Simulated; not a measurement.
Calculated with an electronic-structure code (gas phase, PBE0-D4/def2-TZVP geometries, no zero-point term in ΔE). CBS: MP2 limit from def2 TZ/QZ plus the TZ coupled-cluster correction, frozen cores. This one scheme is used for every species. DFT in def2-TZVPP. B3LYP here is the variant with VWN-RPA as its local correlation; programs differ in this. Each species was taken in one conformer, which may not be the lowest.

Reaction (ligand exchange at the Si–Cl bond): `C[Si](O)(Cl)Cl` + H₂S → `C[Si](O)(S)Cl` + HCl

```csv
level,ΔE (kcal/mol),difference from CCSD(T)/CBS
PBE-D4,8.6,-1.1
r2SCAN-D4,9.9,0.2
PBE0-D4,9.2,-0.5
B3LYP-D4,10.0,0.3
ωB97X-V,10.2,0.5
r2SCAN,10.0,0.3
B3LYP,10.7,1.0
HF/def2-TZVPP,12.4,2.7
SCS-MP2/def2-TZVPP,10.1,0.4
SCS-MP2/def2-QZVPP,10.2,0.5
CCSD(T)/CBS,9.7,0
```

Largest T1 diagnostic among the species: 0.010.

In def2-TZVPP, CCSD(T) changes the Hartree–Fock value by −2.8 kcal/mol (the triples alone add −0.4 kcal/mol) and MP2 changes it by −2.8 kcal/mol.

CCSD(T)/CBS has its own doubt, a few kJ/mol and more with outer-core shells, so smaller differences from it don't rank the levels.

Wall-clock times of runs on species here (2 to 10 atoms): PBE-D4/def2-TZVPP single point (4 runs), 0.2 to 2.6 s each; CCSD(T)/def2-TZVPP single point (4 runs), 0.25 s to 2.5 min each. They ran on 2 to 4 threads of Arm Neoverse V1 or Arm Neoverse V2 (where recorded). Some hosts were shared, and the program was a development build.
